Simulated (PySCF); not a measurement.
Bonds: Al1-C2, Al1-C3, Al1-O4, Al1-O11, O4-C5, O4-Al8, C5-C6, C5-C7, Al8-C9, Al8-C10, Al8-O11, O11-C12, C12-C13, C12-C14. C2 carries H15, H16, H17; C3 carries H18, H19, H20; C5 carries H21; C6 carries H22, H23, H24; C7 carries H25, H26, H27; C9 carries H28, H29, H30; C10 carries H31, H32, H33; C12 carries H34; C13 carries H35, H36, H37; C14 carries H38, H39, H40.

Calculated, not measured (PySCF 2.14): coordinates at the PBE0-D3(BJ)/def2-SVP level, NMR shieldings at B3LYP/pcSseg-1 (pcSseg-2 on Al)/GIAO. Non-relativistic Hamiltonian, a single conformation, equivalent nuclei averaged, gas phase.

δ = σ(ref) − σ, references computed at the same level: $^{13}$C (179.24 ppm) and $^{1}$H (31.38 ppm) vs TMS; $^{27}$Al (571.15 ppm) vs [Al(H2O)6]3+; H2O for $^{17}$O (334.04 ppm).

```json
{"atoms": "H15/H16/H17/H18/H19/H20/H28/H29/H30/H31/H32/H33", "nucleus": "$^{1}$H", "count": "12", "δ (ppm)": "-0.66"}
{"atoms": "C2/C3/C9/C10", "nucleus": "$^{13}$C", "count": "4", "δ (ppm)": "-10.4"}
{"atoms": "H21/H34", "nucleus": "$^{1}$H", "count": "2", "δ (ppm)": "3.96"}
{"atoms": "O4/O11", "nucleus": "$^{17}$O", "count": "2", "δ (ppm)": "95.2"}
{"atoms": "H22/H23/H24/H25/H26/H27/H35/H36/H37/H38/H39/H40", "nucleus": "$^{1}$H", "count": "12", "δ (ppm)": "1.25"}
{"atoms": "C5/C12", "nucleus": "$^{13}$C", "count": "2", "δ (ppm)": "?"}
{"atoms": "Al1/Al8", "nucleus": "$^{27}$Al", "count": "2", "δ (ppm)": "174.4"}
{"atoms": "C6/C7/C13/C14", "nucleus": "$^{13}$C", "count": "4", "δ (ppm)": "?"}
```

**Question.** Fill in the missing shifts.

**Answer.** 
- C5/C12: 68.9 ppm, carbon bonded to 2 C, O, H
- C6/C7/C13/C14: 27.5 ppm, carbon bonded to C, 3 H

Shifts are as computed, not scaled to solution data. Of 1309 compounds with measured shifts, 239 miss one by over three times the rms of a fit or turn the order of signals round; such compounds aren't used in these exercises. Experimental scales use liquid or dissolved standards, which lie at an offset from isolated H2O (liquid H2O: subtract about 36 ppm).

Time and hardware: the B3LYP/pcSseg-1 Al:pcSseg-2 NMR shielding run behind this (40 atoms in its input) took 4.5 min (wall time) on 2 threads of Intel Xeon Platinum 8259CL, with a peak memory of 3.4 GiB. The host was shared with other jobs.
